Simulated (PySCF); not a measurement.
**Substituent chemical shifts**

Parent skeleton `[Cl:1][C:2]1=[CH:3][CH:4]=[CH:5][SiH2:6]1`; one hydrogen on atom 5 is replaced by X. Hydrogens on one atom are averaged.

How the numbers were obtained: σ from GIAO-PBE0/pcSseg-1, GFN2-xTB structure, in PySCF (a single conformation, relativity neglected, in vacuum, equivalent nuclei averaged).

Referencing at the same level of theory: ³⁵Cl vs HCl; ¹³C, ²⁹Si, ¹H against TMS.

Parent (X = H): Cl1 216.2, C2 154.0, C3 150.8, C4 156.5, C5 129.5, Si6 -47.2, H(C3) 6.96, H(C4) 7.19, H(Si6) 4.56 ppm. Effects are Δδ = δ(X) − δ(H), positive for deshielding.

(1) Give Δδ (ppm) for X = OSiH3, COCH3, COOH, isopropenyl, ethynyl, CCl3, CH=NMe, nPr, CH2SiH3.

(2) Which position responds most, and to which substituents?

Answers

(1) 
```csv
X,SMILES,Cl1,C2,C3,C4,C5,Si6,H(C3),H(C4),H(Si6)
OSiH3,[SiH3]OC1=CC=C(Cl)[SiH2]1,-14.0,-19.8,+1.2,-25.9,+38.1,-21.0,-0.07,-0.95,+0.00
COCH3,CC(=O)C1=CC=C(Cl)[SiH2]1,+41.5,+14.4,-1.5,+2.0,+18.7,+0.0,-0.01,+0.13,+0.09
COOH,O=C(O)C1=CC=C(Cl)[SiH2]1,+39.2,+13.0,-0.8,+11.7,+0.6,-1.7,+0.16,+0.97,+0.10
isopropenyl,C=C(C)C1=CC=C(Cl)[SiH2]1,+3.8,-3.5,+0.8,-10.0,+20.5,-2.7,-0.08,-0.50,+0.15
ethynyl,C#CC1=CC=C(Cl)[SiH2]1,+12.8,-1.7,+0.5,+5.8,-3.9,+2.6,+0.01,+0.15,+0.02
CCl3,ClC1=CC=C(C(Cl)(Cl)Cl)[SiH2]1,+25.4,+7.1,-2.0,-8.7,+22.6,+2.6,-0.15,-0.03,+0.36
CH=NMe,C/N=C/C1=CC=C(Cl)[SiH2]1,+20.0,+5.5,-0.7,-0.6,+21.8,-1.7,-0.02,-0.19,+0.10
nPr,CCCC1=CC=C(Cl)[SiH2]1,-2.4,-4.0,-0.2,-6.3,+21.3,+0.3,-0.09,-0.40,+0.01
CH2SiH3,[SiH3]CC1=CC=C(Cl)[SiH2]1,-4.8,-7.3,+0.9,-9.4,+19.2,-4.3,-0.14,-0.48,-0.02
```

(2) Cl1: from -14.0 ppm with OSiH3 to +41.5 ppm with COCH3.

Run times: 10 timed runs behind this (PBE0/pcSseg-1 NMR shielding; inputs of 11 to 20 atoms) needed 28 to 56 s of wall time each (median 42 s), on one thread of various Arm Neoverse and Intel Xeon processors. The hosts were shared with other jobs, which can slow a run.
